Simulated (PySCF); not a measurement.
Isomers of C3H10OSSi2.

All values: CAM-B3LYP/def2-SVPD (PySCF) at GFN2-xTB geometries, gas phase, one conformer each. Core orbitals are frozen in the response; Δα² is half the sum of the squared differences of the principal polarisabilities.

Question: Rank by polarisability anisotropy Δα, highest first.
A. `[SiH3:1][CH2:2][Si@H:3]1[CH2:4][O:5][CH2:6][S:7]1` with Si1–C2–Si3–C4 -51°, C2–Si3–C4–O5 141°, Si3–C4–O5–C6 -50°, C4–O5–C6–S7 56°, O5–C6–S7–Si3 -31°
B. `[CH3:1][O:2][CH2:3][Si@H:4]1[CH2:5][S:6][SiH2:7]1` with C1–O2–C3–Si4 -178°, O2–C3–Si4–C5 -175°, C3–Si4–C5–S6 127°, Si4–C5–S6–Si7 -7°, C5–S6–Si7–Si4 6°, C3–Si4–Si7–S6 -119°
C. `[CH3:1]/[CH:2]=[CH:3]/[S:4][SiH2:5][O:6][SiH3:7]` with C2–C3–S4–Si5 -2°, C3–S4–Si5–O6 -58°, S4–Si5–O6–Si7 0°
D. `[CH2:1]=[CH:2][O:3][CH2:4][SiH2:5][S:6][SiH3:7]` with C1–C2–O3–C4 0°, C2–O3–C4–Si5 179°, O3–C4–Si5–S6 59°, C4–Si5–S6–Si7 -41°
E. `[CH3:1][Si@@H:2]1[CH2:3][SiH2:4][O:5][CH2:6][S:7]1` with C1–Si2–C3–Si4 -167°, Si2–C3–Si4–O5 40°, C3–Si4–O5–C6 -52°, Si4–O5–C6–S7 69°
F. `[O:1]=[SH:2]/[CH:3]=[CH:4]\[CH:5]([SiH3:6])[SiH3:7]` with O1–S2–C3–C4 171°, C3–C4–C5–Si6 111°

Answer: F (6.44 Å³), B (5.41 Å³), D (5.10 Å³), C (4.69 Å³), E (4.29 Å³), A (2.34 Å³).

Question: Rank by HOMO–LUMO gap, highest first.
A. `[CH2:1]=[CH:2][O:3][SiH2:4][S:5][CH2:6][SiH3:7]` with C1–C2–O3–Si4 0°, C2–O3–Si4–S5 60°, O3–Si4–S5–C6 171°, Si4–S5–C6–Si7 90°
B. `[CH2:1]=[CH:2][O:3][CH2:4][SiH2:5][S:6][SiH3:7]` with C1–C2–O3–C4 0°, C2–O3–C4–Si5 179°, O3–C4–Si5–S6 59°, C4–Si5–S6–Si7 -41°
C. `[CH3:1]/[CH:2]=[CH:3]\[S:4][SiH2:5][O:6][SiH3:7]` with C2–C3–S4–Si5 -179°, C3–S4–Si5–O6 180°, S4–Si5–O6–Si7 -4°
D. `[CH3:1]/[CH:2]=[CH:3]/[S:4][SiH2:5][O:6][SiH3:7]` with C2–C3–S4–Si5 -2°, C3–S4–Si5–O6 -58°, S4–Si5–O6–Si7 0°
E. `[SiH3:1][S:2][SiH2:3][C@@H:4]1[CH2:5][CH2:6][O:7]1` with Si1–S2–Si3–C4 -41°, S2–Si3–C4–C5 145°
F. `[SiH3:1][CH2:2][Si@H:3]1[CH2:4][O:5][CH2:6][S:7]1` with Si1–C2–Si3–C4 -51°, C2–Si3–C4–O5 141°, Si3–C4–O5–C6 -50°, C4–O5–C6–S7 56°, O5–C6–S7–Si3 -31°

Answer: B (9.16 eV), E (9.01 eV), F (8.87 eV), A (8.62 eV), D (8.25 eV), C (8.12 eV).

All values together:

| SMILES | μ (D) | HOMO (eV) | LUMO (eV) | α (Å³) | Δα (Å³) |
| --- | --- | --- | --- | --- | --- |
| C/C=C/S[SiH2]O[SiH3] | 1.67 | -7.60 | 0.64 | 16.37 | 4.69 |
| O=[SH]/C=C/C([SiH3])[SiH3] | 3.20 | -8.25 | 0.29 | 17.30 | 6.32 |
| O=[SH]/C=C\C([SiH3])[SiH3] | 4.37 | -8.24 | 0.06 | 17.29 | 6.44 |
| C/C=C\S[SiH2]O[SiH3] | 0.49 | -7.55 | 0.57 | 16.85 | 8.97 |
| C=CO[SiH2]SC[SiH3] | 1.15 | -8.07 | 0.54 | 16.58 | 4.96 |
| [SiH3]S[SiH2][C@@H]1CCO1 | 3.67 | -8.24 | 0.77 | 16.16 | 4.32 |
| C[Si@@H]1C[SiH2]OCS1 | 2.11 | -8.18 | 0.93 | 15.91 | 4.29 |
| COC[Si@H]1CS[SiH2]1 | 3.22 | -7.91 | 0.47 | 17.00 | 5.41 |
| [SiH3]C[Si@H]1COCS1 | 2.17 | -8.11 | 0.76 | 16.14 | 2.34 |
| C=COC[SiH2]S[SiH3] | 2.21 | -8.45 | 0.70 | 16.91 | 5.10 |

Conformers: `[CH3:1]/[CH:2]=[CH:3]/[S:4][SiH2:5][O:6][SiH3:7]` with C2–C3–S4–Si5 -2°, C3–S4–Si5–O6 -58°, S4–Si5–O6–Si7 0°; `[O:1]=[SH:2]/[CH:3]=[CH:4]/[CH:5]([SiH3:6])[SiH3:7]` with O1–S2–C3–C4 -6°, C3–C4–C5–Si6 94°; `[O:1]=[SH:2]/[CH:3]=[CH:4]\[CH:5]([SiH3:6])[SiH3:7]` with O1–S2–C3–C4 171°, C3–C4–C5–Si6 111°; `[CH3:1]/[CH:2]=[CH:3]\[S:4][SiH2:5][O:6][SiH3:7]` with C2–C3–S4–Si5 -179°, C3–S4–Si5–O6 180°, S4–Si5–O6–Si7 -4°; `[CH2:1]=[CH:2][O:3][SiH2:4][S:5][CH2:6][SiH3:7]` with C1–C2–O3–Si4 0°, C2–O3–Si4–S5 60°, O3–Si4–S5–C6 171°, Si4–S5–C6–Si7 90°; `[SiH3:1][S:2][SiH2:3][C@@H:4]1[CH2:5][CH2:6][O:7]1` with Si1–S2–Si3–C4 -41°, S2–Si3–C4–C5 145°; `[CH3:1][Si@@H:2]1[CH2:3][SiH2:4][O:5][CH2:6][S:7]1` with C1–Si2–C3–Si4 -167°, Si2–C3–Si4–O5 40°, C3–Si4–O5–C6 -52°, Si4–O5–C6–S7 69°; `[CH3:1][O:2][CH2:3][Si@H:4]1[CH2:5][S:6][SiH2:7]1` with C1–O2–C3–Si4 -178°, O2–C3–Si4–C5 -175°, C3–Si4–C5–S6 127°, Si4–C5–S6–Si7 -7°, C5–S6–Si7–Si4 6°, C3–Si4–Si7–S6 -119°; `[SiH3:1][CH2:2][Si@H:3]1[CH2:4][O:5][CH2:6][S:7]1` with Si1–C2–Si3–C4 -51°, C2–Si3–C4–O5 141°, Si3–C4–O5–C6 -50°, C4–O5–C6–S7 56°, O5–C6–S7–Si3 -31°; `[CH2:1]=[CH:2][O:3][CH2:4][SiH2:5][S:6][SiH3:7]` with C1–C2–O3–C4 0°, C2–O3–C4–Si5 179°, O3–C4–Si5–S6 59°, C4–Si5–S6–Si7 -41°.

Time and hardware: 10 timed runs behind this (TDDFT CAM-B3LYP/def2-SVPD; inputs of 17 atoms) took 28 s to 2.5 min of wall time each (median 2 min), on one thread of various AMD EPYC, Arm Neoverse and Intel Xeon processors. The hosts were shared with other jobs.
